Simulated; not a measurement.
Polarisabilities and homonuclear dispersion coefficients (atomic units). All-electron calculation, scalar-relativistic Kohn-Sham, LDA (Slater exchange, VWN5 correlation), spin-unpolarised, spherical densities, finite nucleus; Fermi nuclear charge, rms radius of each element as measured or else 0.836 A^(1/3) + 0.57 fm. Program: a radial shooting solver on a logarithmic mesh with Libxc functionals. Response by self-consistent Sternheimer equations with the Hartree and adiabatic LDA kernel, the relativistic mass of each level held fixed and spin-orbit coupling left out. For heavy and open-shell atoms this level of theory can miss by tens of per cent. "Uncoupled" leaves out the induced potential. Quadrupole and octupole values are given only where no p, d or f shell is open.

species      configuration  alpha1 (bohr^3)  alpha1, uncoupled  alpha2 (bohr^5)  alpha3 (bohr^7)     C6     C8  recommended alpha1
Cd2+             [Kr] 4d10            5.672              8.676            22.85            106.8  29.02  454.7                   -
Bi3+                  [Hg]            9.387              17.93            25.40            163.5  57.56  889.9                   -
Ni            [Ar] 3d8 4s2            43.59              78.92                -                -  341.0      -            49 +/- 3
Bk2+              [Rn] 5f9            12.39              32.19                -                -  87.15      -                   -
La            [Xe] 5d1 6s2            184.3              362.8                -                -   3259      -          215 +/- 20
H                      1s1            7.537              7.570            39.63            509.8  13.45  391.0   4.50711 +/- 3e-05
Ir       [Xe] 4f14 5d7 6s2            44.62              92.51                -                -  485.4      -            54 +/- 7
Zn           [Ar] 3d10 4s2            36.15              64.05            294.3             4492  257.4  11700       38.67 +/- 0.3

Recommended values: Schwerdtfeger and Nagle, table of static dipole polarisabilities (2023 update), measured or computed.

Beside tabulated values, note that spin-unpolarised runs miss the spin-polarisation part of the exchange energy of open shells.

Run times: 8 timed runs behind this took 0.04 to 0.82 s of wall time each (median 0.51 s), on one thread (processor not recorded).
